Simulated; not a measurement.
Reactions of Al2GeH7N (`[NH2][AlH][AlH][GeH3]`).

Computed with an electronic-structure code on PBE0-D4/def2-TZVP structures; ΔE is electronic, products minus reactants. CCSD(T)/CBS adds triple-zeta CCSD(T) − MP2 to the extrapolated MP2 energy (def2 sets, frozen cores). This one scheme is used for every species. DFT in def2-TZVPP. For Ge outer-core shells are correlated without core-valence functions, which leaves a few kJ/mol of doubt a bond. Scalar relativity is left out up to krypton. One conformer a species, not always the lowest.

```tsv
reaction	ωB97X-V (eV)	PBE0-D4 (eV)	ωB97M-V (eV)
`[NH2][AlH][AlH][GeH3]` + CH₃OH → `C[O][AlH][GeH3]` + `[NH2][AlH2]`	-1.41	-1.23	-1.50
`[NH2][AlH][AlH][GeH3]` + H₂ → `[AlH2][GeH3]` + `[NH2][AlH2]`	-0.16	-0.02	-0.23
`[NH2][AlH][AlH][GeH3]` + H₂ → `[NH2][AlH][AlH2]` + GeH₄	0.09	0.22	0.12
`[NH2][AlH][AlH][GeH3]` + `OCF` → `[NH2][AlH][O]CF` + `[AlH2][GeH3]`	-1.38	-1.19	-1.47
`[NH2][AlH][AlH][GeH3]` + `[SiH3]N[SiH3]` → `[NH2][AlH][N]([SiH3])[SiH3]` + `[AlH2][GeH3]`	-0.98	-0.86	-1.08
`[NH2][AlH][AlH][GeH3]` + `O[SiH](Cl)Cl` → `Cl[SiH](Cl)[O][GeH3]` + `[NH2][AlH][AlH2]`	-0.13	0.07	-0.08
`[NH2][AlH][AlH][GeH3]` + `O[Si](F)(Cl)Cl` → `F[Si](Cl)(Cl)[O][GeH3]` + `[NH2][AlH][AlH2]`	-0.15	0.04	-0.11
`[NH2][AlH][AlH][GeH3]` + `N=C1O[SiH2]1` → `[GeH3]/[N]=C1\O[SiH2]1` + `[NH2][AlH][AlH2]`	0.22	0.37	0.25
`[NH2][AlH][AlH][GeH3]` + CH₃SH → `C[S][AlH][GeH3]` + `[NH2][AlH2]`	-1.14	-1.08	-1.25
`[NH2][AlH][AlH][GeH3]` + `C=CS` → `C=C[S][GeH3]` + `[NH2][AlH][AlH2]`	-0.11	-0.03	-0.09
```

Task: Give the CCSD(T)/CBS values in the same order. (An estimate is asked.)

Result: the program gave: -1.37, -0.08, 0.19, -1.35, -0.99, -0.05, -0.08, 0.25, -1.16, -0.07 eV.

Largest T1 diagnostic: 0.017, for `N=C1O[SiH2]1`.

Wall times of runs on species here (2 to 14 atoms): PBE0-D4/def2-TZVPP single point (22 runs), 0.05 to 8.5 s each on 2 to 4 threads, plus one NVIDIA H100 GPU for one of the runs; PBE0-D4/def2-TZVP vibrational analysis (18 runs), 0.15 s to 3.2 min each on 2 to 4 threads, plus one NVIDIA H100 GPU for one of the runs. They ran on various AMD EPYC, Arm Neoverse and Intel Xeon processors (where recorded). Some hosts and some GPUs were shared with other jobs. The program was a development build.
